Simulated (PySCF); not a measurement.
Shieldings and the share of exact exchange

Molecule: SMILES [NH2][GeH2][NH2], GeH6N2.

Structure with atom numbers: `[NH2:1][GeH2:2][NH2:3]`. Each H is labelled by its parent atom.

GIAO shieldings (ppm, equivalent atoms averaged) in PySCF on the PBE0-D3(BJ)/def2-SVP geometry, basis pcSseg-2, gas phase, non-relativistic:

| functional | exact exchange (%) | σ(N1/N3) | σ(Ge2) |
| --- | --- | --- | --- |
| BLYP | 0 | 226.8 | 1281.8 |
| BP86 | 0 | 231.7 | 1294.2 |
| PBE | 0 | 232.4 | 1303.5 |
| B3LYP | 20 | 234.5 | 1333.9 |
| PBE0 | 25 | 241.2 | 1368.0 |
| mPW1PW91 | 25 | 240.4 | 1362.5 |
| HF | 100 | 255.2 | 1535.9 |

Q: Fit each shielding as a line in the percentage of exact exchange.

A: σ(N1/N3) = 231.4 + 0.25 x (rms 2.6 ppm); σ(Ge2) = 1295.1 + 2.43 x (rms 8.8 ppm). The functionals also differ in their semilocal parts, which the line can't hold; Hartree–Fock has no correlation at all.

Q: What does the line predict for BHandHLYP (50 %), and what does the run give?

A: σ(N1/N3): 243.9 predicted, 243.5 computed; σ(Ge2): 1416.6 predicted, 1411.4 computed ppm.

Cost: 8 timed runs behind this (inputs of 9 atoms) needed 9.5 to 22 s of wall time each (median 16 s), on one thread of Arm Neoverse V1 or Arm Neoverse V2. Among them: HF/pcSseg-2 NMR shielding, 9.5 s; BLYP/pcSseg-2 NMR shielding, 22 s. Each time covers all that its run computed. The hosts were shared, so the times are rough.
